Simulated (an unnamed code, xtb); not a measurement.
**Two isomers of CH6Al2O**

Structure X is `[CH3][AlH][O][AlH2]`, a singlet and structure Y is `[CH2]1[AlH][OH+][AlH2-]1`, a singlet. Both are isolated molecules in the gas phase, relaxed with PBE0-D3(BJ)/def2-SVP; the shapes shown needn't be the lowest conformers.

X (Å):

```csv
atom,x (Å),y (Å),z (Å)
C,2.4963,1.0078,-1.0035
Al,2.2587,-0.0386,0.6230
Al,-0.1751,0.7154,2.8795
O,1.0325,0.3562,1.7405
H,3.5069,1.4498,-1.0404
H,1.7659,1.8261,-1.0989
H,2.4079,0.3678,-1.8982
H,3.1781,-1.2843,0.9797
H,0.1672,1.7224,4.0563
H,-1.5991,0.0361,2.7154
```

Y (Å):

| atom | x (Å) | y (Å) | z (Å) |
| --- | --- | --- | --- |
| C | 0.5166 | -0.6030 | 1.5467 |
| Al | 0.5004 | -0.9392 | -0.4471 |
| Al | 0.6056 | 1.2737 | 1.2067 |
| O | 0.5945 | 1.0591 | -0.5695 |
| H | -0.3913 | -0.9313 | 2.0813 |
| H | 1.8615 | -1.4551 | -1.1160 |
| H | 0.6778 | 2.7658 | 1.7319 |
| H | -0.9029 | -1.3262 | -1.1159 |
| H | 1.3890 | -1.0159 | 2.0815 |
| H | 0.6216 | 1.6341 | -1.3395 |

**Question.** Estimate E(Y) − E(X) at the level CCSD(T)/def2-SVP + ΔMP2/def2-TZVPP.

**Answer.** Calculated at CCSD(T)/def2-SVP + ΔMP2/def2-TZVPP: E(Y) − E(X) = +95.8 kJ/mol, so structure X lies lower.

The same difference at several levels:

```csv
level,geometry,E(Y) − E(X) (kJ/mol),departure from the last row (kJ/mol),"job, with rough time for the two"
PBE0-D3(BJ)/def2-SVP,PBE0-D3(BJ)/def2-SVP,+74.4,−21.4,"optimisation, 77 s"
HF/def2-SVP,PBE0-D3(BJ)/def2-SVP,+111.9,+16.1,part of the CCSD(T) run
MP2/def2-SVP,PBE0-D3(BJ)/def2-SVP,+92.6,−3.2,part of the CCSD(T) run
CCSD(T)/def2-SVP,PBE0-D3(BJ)/def2-SVP,+91.1,−4.6,single point
CCSD(T)/def2-SVP + ΔMP2/def2-TZVPP,PBE0-D3(BJ)/def2-SVP,+95.8,,"single point, 11 s"
```

As drawn, Y has 1 C–Al, 1 O–H in place of 1 C–H. Structure X has no ring, Y a 4-membered ring.

None of the levels shown reverses the order. The largest departure from CCSD(T)/def2-SVP + ΔMP2/def2-TZVPP is that of PBE0-D3(BJ)/def2-SVP, 21.4 kJ/mol. Levels run at GFN2-xTB geometries aren't shown. The last row adds to CCSD(T) the change of the MP2 difference between the two basis sets, here +4.6 kJ/mol.

With harmonic frequencies from PBE0-D3(BJ)/def2-SVP (ideal gas, rigid rotor, one conformer each, 600 K, 1 atm): on the last row, ΔE + ΔZPE = +97.6 kJ/mol. A mode under 50 cm⁻¹ makes harmonic enthalpies and free energies unreliable, so none is given.

The correlated steps freeze 12 core orbitals. Programs: unnamed code; the last row on 2 threads of Arm Neoverse V2 on a shared host.

Timing: 14 timed runs behind this (inputs of 10 atoms), on 2 threads of Arm Neoverse V2. The machines were shared with other jobs. The unnamed code was a development build.
